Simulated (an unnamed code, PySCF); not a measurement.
Gas-phase reaction R1 + 2 R2 → P1, each structure at its B3LYP-D3(BJ)/def2-TZVP stationary point, reached from a drawn start (curvature not checked).
R1: AuH3OS (SMILES [OH2]->[Au][SH]), charge 0, multiplicity 1.
P1, AuH7O3S (SMILES O.O.[OH2]->[Au][SH]) (charge 0, multiplicity 1):
```xyz
12

Au    -1.3551     0.1105    -0.1414
S     -3.3541     0.2413     0.9069
H     -4.1193     0.1907    -0.1997
O      0.6107    -0.0215    -1.0510
H      1.1105     0.7552    -0.7185
H      1.0083    -0.8385    -0.6806
O      1.3901     2.3707     0.0343
H      1.7786     2.4098     0.9155
H      0.4878     2.7022     0.1337
O      1.0858    -2.3638     0.2725
H      0.2251    -2.3458     0.7131
H      1.1312    -3.2109    -0.1846
```
R2: H2O (SMILES O), charge 0, multiplicity 1.

P less R. No zero-point or thermal terms; no spin–orbit coupling. One arrangement of each flexible species, with no search for the lowest. No counterpoise correction.

Correlated levels freeze the cores. CBS(a, b) extrapolates the correlation energy as X⁻³ and adds the Hartree–Fock energy of set b.

Run with the unnamed code (Gaussian basis) for Hartree–Fock, density functionals and correlated methods; PySCF for the D3/D4 terms. All values are computed, each at the level named. Elements past Kr take the def2 small-core potentials, without spin–orbit coupling.

PBE/def2-TZVPPD gives -20.50 kcal/mol for the reaction energy.

### Question
How do the other levels lie against it? Give each less PBE: PBE-D3(BJ)/def2-TZVPPD, r2SCAN/def2-TZVPPD, PBE0/def2-TZVPPD, wB97M-V/def2-TZVPPD, B2PLYP/def2-TZVPPD, MP2/CBS(def2-TZVPPD, def2-QZVPPD), MP2/CBS(def2-TZVPPD, def2-QZVPPD) + ΔCCSD(T)/def2-SVPD.

### Answer
PBE-D3(BJ)/def2-TZVPPD -2.19; r2SCAN/def2-TZVPPD -1.47; PBE0/def2-TZVPPD 0.66; wB97M-V/def2-TZVPPD -0.12; B2PLYP/def2-TZVPPD 1.34; MP2/CBS(def2-TZVPPD, def2-QZVPPD) -0.95; MP2/CBS(def2-TZVPPD, def2-QZVPPD) + ΔCCSD(T)/def2-SVPD -0.38 kcal/mol. 2 of 7 lie above PBE; the widest gap is to PBE-D3(BJ)/def2-TZVPPD.

The unnamed code is a program for electronic structure.
